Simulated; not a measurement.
Consider the ligand exchange at a Li–O bond: `[Li-]1[O]C=CC=[O+]1` + `[Li][OH]` → `[Li][O][Li]` + `O=C/C=C\O`.

Isolated molecules relaxed with PBE0-D4/def2-TZVP; ΔE leaves out vibrations. CCSD(T)/CBS adds triple-zeta CCSD(T) − MP2 to the extrapolated MP2 energy (def2 sets, frozen cores). DFT in def2-TZVPP. HSE06 is defined as in plane-wave codes. For Li outer-core shells are correlated without core-valence functions, which leaves a few kJ/mol of doubt a bond. One conformer a species, not always the lowest.

| level | ΔE (kJ/mol) |
| --- | --- |
| PBE | 215.8 |
| r2SCAN | 233.4 |
| r2SCANh | 238.3 |
| HSE06 | 234.6 |
| LC-ωPBE | 238.4 |
| MP2/def2-SVP | 220.1 |
| SCS-MP2/def2-QZVPP | 228.3 |
| HF/CBS(def2) | 278.1 |

Task: What does CCSD(T)/CBS give? (Estimate.)

Result: The calculation gave: +232.5 kJ/mol. The listed levels differ from it by -16.7, 0.9, 5.8, 2.1, 5.9, -12.4, -4.2, 45.6 kJ/mol.

Task: What do rigid-rotor, harmonic-oscillator terms from PBE0-D4/def2-TZVP frequencies (298.15 K, 1 bar) make of the CCSD(T)/CBS value? (An estimate is asked.)

Result: The calculation gave: ΔZPE = +3.0 kJ/mol, ΔH = +235.0 kJ/mol, ΔS = 9 J/(mol·K), ΔG = +232.4 kJ/mol.

Largest T1 diagnostic among the species: 0.021, so the coupled-cluster value is less sure than usual.

Leaving LDA and LC-ωPBE aside and taking each functional with its dispersion term where it has one, the values, not all of them listed here, spread over 36.2 kJ/mol, from PBE-D4 to BHLYP-D4. LDA lies −8.5 kJ/mol from PBE without D4. From BLYP to BHLYP (50 % exact exchange), in def2-TZVPP and without D4, ΔE moves by +34.8 kJ/mol. At CCSD(T), def2-SVP lies −3.4 kJ/mol from the extrapolated value and def2-TZVPP −1.3 kJ/mol.

CCSD(T)/CBS has its own doubt, a few kJ/mol and more with outer-core shells, so smaller differences from it don't rank the levels.

Wall times of runs on species here (3 to 9 atoms): LC-wPBE/def2-TZVPP single point (3 runs), 0.64 to 3.9 s each on 2 threads; PBE-D4/def2-TZVPP single point (4 runs), 0.7 to 3.9 s each on 2 threads; CCSD(T)/def2-TZVPP single point (4 runs), 0.75 to 42 s each on 2 threads, plus one NVIDIA H100 GPU for one of the runs; PBE0-D4/def2-TZVP vibrational analysis (4 runs), 2.2 s to 3.9 min each on 2 threads. The processor was AMD EPYC 7R13 (where recorded). Some hosts and some GPUs were shared with other jobs. The program was a development build.
